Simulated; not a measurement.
Reactions of C$_{3}$H$_{8}$Ge, SMILES `C1[CH2][GeH2][CH2]1`.

Program: an electronic-structure code. Geometries: PBE0-D4/def2-TZVP. ΔE: electronic, gas phase. CCSD(T)/CBS adds triple-zeta CCSD(T) − MP2 to the extrapolated MP2 energy (def2 sets, frozen cores). This one scheme is used for every species, atoms too. DFT in def2-TZVPP. Open shells (•) are unrestricted, without spin–orbit coupling. Spin–orbit coupling would lower the free atoms: a little for C; clearly for Ge. For Ge outer-core shells are correlated without core-valence functions, so the limit isn't a true one: a few kJ/mol of doubt a bond, and 10 to 20 or more in all where bonds break to atoms. Scalar relativity is left out up to krypton. One conformer a species, not always the lowest.

```csv
reaction,PBE0-D4 (kcal/mol),MP2/CBS(def2) (kcal/mol),CCSD(T)/CBS(def2) (kcal/mol)
`C1[CH2][GeH2][CH2]1` → `[CH3][GeH]1[CH2][CH2]1`,7.6,5.8,6.7
`C1[CH2][GeH2][CH2]1` → 3 C• + Ge• + 8 H•,1046.7,1050.4,1044.2
`C1[CH2][GeH2][CH2]1` → `C[CH]1[CH2][GeH2]1`,13.6,12.3,12.8
`C1[CH2][GeH2][CH2]1` → `C=C[CH2][GeH3]`,4.9,5.3,2.9
```

Largest T1 diagnostic: 0.011, for `C=C[CH2][GeH3]`.

Wall times of runs on species here (12 atoms): PBE0-D4/def2-TZVPP single point (4 runs), 2.1 to 3.6 s each; CCSD(T)/def2-TZVPP single point (4 runs), 94 s to 3.8 min each. They ran on 4 threads of various Arm Neoverse and Intel Xeon processors. The hosts were shared, and the program was a development build.
